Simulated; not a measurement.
The numbers below are computed, except where a source is named.
U2+, 90 electrons, occupied as [Rn] 5f4.

Level of theory: Dirac Kohn-Sham, revPBE, spin-unpolarised, spherical densities, point nucleus; open shells are shared between the two j in proportion to 2j + 1 (a radial shooting solver on a logarithmic mesh with Libxc functionals).

Energy parts (hartree):
| part | energy |
|---|---|
| total | -28082.7551 |
| kinetic | 34467.8491 |
| electron-nucleus | -72514.9316 |
| Hartree | 10443.4629 |
| exchange-correlation | -479.1354 |

Orbitals (lengths in bohr, moments of r in powers of bohr; r(90%) holds 90 % of the orbital's charge):
| orbital | occ. | eigenvalue (hartree) | <1/r> | r(90%) | small-component weight |
|---|---|---|---|---|---|
| 1s1/2 | 2 | -4257.295 | 123.1 | 0.0253 | 1.28e-01 |
| 2s1/2 | 2 | -795.3104 | 31.09 | 0.0894 | 3.01e-02 |
| 2p1/2 | 2 | -766.6402 | 30.97 | 0.0775 | 3.02e-02 |
| 2p3/2 | 4 | -625.9001 | 22.79 | 0.0910 | 2.55e-02 |
| 3s1/2 | 2 | -200.9741 | 11.30 | 0.217 | 1.03e-02 |
| 3p1/2 | 2 | -188.0006 | 11.19 | 0.209 | 1.03e-02 |
| 3p3/2 | 4 | -155.5699 | 9.030 | 0.235 | 8.89e-03 |
| 3d3/2 | 4 | -135.1385 | 8.933 | 0.210 | 8.79e-03 |
| 3d5/2 | 6 | -128.5631 | 8.498 | 0.217 | 8.44e-03 |
| 4s1/2 | 2 | -51.43998 | 4.841 | 0.458 | 3.74e-03 |
| 4p1/2 | 2 | -45.60483 | 4.725 | 0.462 | 3.64e-03 |
| 4p3/2 | 4 | -37.15162 | 3.983 | 0.513 | 3.11e-03 |
| 4d3/2 | 4 | -27.89143 | 3.802 | 0.521 | 2.90e-03 |
| 4d5/2 | 6 | -26.33777 | 3.650 | 0.536 | 2.77e-03 |
| 4f5/2 | 6 | -14.17076 | 3.382 | 0.546 | 2.43e-03 |
| 4f7/2 | 8 | -13.76611 | 3.324 | 0.554 | 2.38e-03 |
| 5s1/2 | 2 | -11.66273 | 2.144 | 0.943 | 1.20e-03 |
| 5p1/2 | 2 | -9.40449 | 2.030 | 0.990 | 1.10e-03 |
| 5p3/2 | 4 | -7.41155 | 1.754 | 1.10 | 9.21e-04 |
| 5d3/2 | 4 | -4.12059 | 1.529 | 1.27 | 7.27e-04 |
| 5d5/2 | 6 | -3.82653 | 1.472 | 1.31 | 6.87e-04 |
| 6s1/2 | 2 | -2.12361 | 0.8934 | 2.12 | 2.83e-04 |
| 6p1/2 | 2 | -1.48500 | 0.7867 | 2.40 | 2.23e-04 |
| 6p3/2 | 4 | -1.17142 | 0.6741 | 2.75 | 1.71e-04 |
| 7s1/2 | 0 | -0.51729 | 0.3457 | 5.19 | 4.89e-05 |
| 5f5/2 | 1.71429 | -0.50073 | 0.8932 | 2.51 | 2.78e-04 |
| 6d3/2 | 0 | -0.48820 | 0.4494 | 4.25 | 7.50e-05 |
| 5f7/2 | 2.28571 | -0.47235 | 0.8654 | 2.62 | 2.62e-04 |
| 6d5/2 | 0 | -0.46610 | 0.4299 | 4.43 | 6.89e-05 |
| 7p1/2 | 0 | -0.38638 | 0.2897 | 6.13 | 3.48e-05 |
| 7p3/2 | 0 | -0.34359 | 0.2613 | 6.73 | 2.96e-05 |

The highest occupied level is 5f7/2 at -12.853 eV. The configuration is held as typed, so some empty levels lie below it. Summed over all electrons, <r^2> = 58.47 bohr^2, which gives a Langevin (diamagnetic) susceptibility term of -46.3 x 10^-6 cm^3/mol. The density falls to 0.001 e/bohr^3 at r = 3.86 bohr. For comparison, the ionisation energy in NIST's Atomic Spectra Database is 19.8 eV (measured). In exact Kohn-Sham theory the highest level is minus the ionisation energy, but local and semilocal functionals leave it too shallow, through self-interaction and a potential that decays too fast; potentials with the right tail come closer.

Beside tabulated values, note that spin-unpolarised runs miss the spin-polarisation part of the exchange energy of open shells.

Run time: the run behind this took 0.33 s of wall time on one thread (processor not recorded).
